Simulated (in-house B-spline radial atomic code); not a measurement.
Successive ionisation energies of neptunium; each step leads to the configuration of the next row (after the last: [Kr] 4d10 4f5). NIST's values go from ground level to ground level; the uncertainty of those that are theory runs from under 0.1 % in few-electron ions to several per cent in heavy many-electron ones. Computed with an all-electron radial atomic-structure program (B-spline basis): non-relativistic Hartree-Fock, average of the configuration, point nuclei.

This level leaves out relativity, spin-orbit splitting included, which matters for heavy ions.

```csv
ion,configuration,ionisation energy (eV),tabulated value (eV),tabulated kind,computed minus tabulated (eV),highest orbital,largest mean radius (bohr)
Np28+,[Kr] 4d10 4f14 5s2 5p3,849.3,880,tabulated theory,-30.7,5p,0.69412
Np29+,[Kr] 4d10 4f14 5s2 5p2,882.3,980,tabulated theory,-97.7,5p,0.68959
Np30+,[Kr] 4d10 4f14 5s2 5p1,915.5,1020,tabulated theory,-104.5,5p,0.68514
Np31+,[Kr] 4d10 4f14 5s2,1000.5,1130,tabulated theory,-129.5,5s,0.66903
Np32+,[Kr] 4d10 4f14 5s1,1036.5,1170,tabulated theory,-133.5,5s,0.66468
Np33+,[Kr] 4d10 4f14,1388.6,1280,tabulated theory,108.6,4f,0.35453
Np34+,[Kr] 4d10 4f13,1454.2,1360,tabulated theory,94.2,4f,0.35301
Np35+,[Kr] 4d10 4f12,1520.8,1430,tabulated theory,90.8,4f,0.35149
Np36+,[Kr] 4d10 4f11,1588.5,1510,tabulated theory,78.5,4f,0.34995
Np37+,[Kr] 4d10 4f10,1657.2,1590,tabulated theory,67.2,4f,0.34841
Np38+,[Kr] 4d10 4f9,1727.0,1670,tabulated theory,57.0,4f,0.34687
Np39+,[Kr] 4d10 4f8,1797.8,1740,tabulated theory,57.8,4f,0.34532
Np40+,[Kr] 4d10 4f7,1869.7,1820,tabulated theory,49.7,4f,0.34377
Np41+,[Kr] 4d10 4f6,1942.5,1910,tabulated theory,32.5,4f,0.34221
```

Run times: 15 timed runs behind this took 0.05 to 0.11 s of wall time each (median 0.09 s), on one thread (processor not recorded).
